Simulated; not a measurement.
Pulling the pair apart

The pair of Cu⁺ (SMILES [Cu+], atom 1) and CH$_{3}$NO (SMILES NC=O, atoms 2–7), both closed shells, in one local arrangement (a lower one may exist), relaxed at PBE0-D4/def2-TZVP:

```
7
angstrom
Cu -0.2412 -0.3804 -2.7110
N 0.2096 0.6937 0.6569
C -0.1157 -0.5164 0.2625
O -0.2719 -0.8877 -0.9102
H 0.3633 1.4453 0.0013
H 0.3133 0.8964 1.6390
H -0.2572 -1.2510 1.0615
```

CH$_{3}$NO is shifted rigidly along the line between the mean atom positions of the two fragments (negative: closer). Counterpoise interaction energies in kcal/mol. Basis: def2-TZVPPD; cores frozen in the correlated methods. The 3s and 3p shells of Cu and Zn are frozen; filled d shells are correlated.

```json
{"shift (Å)": "-0.19", "MP2": "-47.46", "PBE0-D4": "-52.92", "wB97M-V": "-50.33"}
{"shift (Å)": "-0.09", "MP2": "-51.37", "PBE0-D4": "-56.98", "wB97M-V": "-54.93"}
{"shift (Å)": "0.00", "MP2": "-52.43", "PBE0-D4": "-58.03", "wB97M-V": "-56.41"}
{"shift (Å)": "0.09", "MP2": "-51.71", "PBE0-D4": "-57.19", "wB97M-V": "-55.88"}
{"shift (Å)": "0.22", "MP2": "-48.97", "PBE0-D4": "-54.23", "wB97M-V": "-53.17"}
{"shift (Å)": "0.47", "MP2": "-41.88", "PBE0-D4": "-46.64", "wB97M-V": "-45.68"}
{"shift (Å)": "0.94", "MP2": "-29.27", "PBE0-D4": "-32.66", "wB97M-V": "-31.84"}
{"shift (Å)": "1.87", "MP2": "-15.69", "PBE0-D4": "-17.18", "wB97M-V": "-16.59"}
```

(1) What does CCSD(T) give at these shifts? (To be estimated.)

T1 diagnostic: at most 0.024.

Results:

(1) Computed: -44.85, -49.67, -51.41, -51.17, -48.90, -42.21, -29.68, -15.86 kcal/mol. For zero shift, CCSD(T) at an estimated basis limit (MP2 extrapolated from triple and quadruple zeta, plus CCSD(T) − MP2 in triple zeta) gives -54.99 kcal/mol. These are counterpoise interaction energies, counted from the two frozen fragments.

For scale, one of the runs: CCSD(T)/def2-TZVPPD, 232 basis functions, launched by `dft run in.yaml --threads 4 --pin off --events-out ev --progress --plain --max-ram 9574MiB`. Hardware: 4 CPU threads of an Intel Xeon Platinum 8488C, shared host. Wall time 96 s; peak host memory 4.1 GiB.
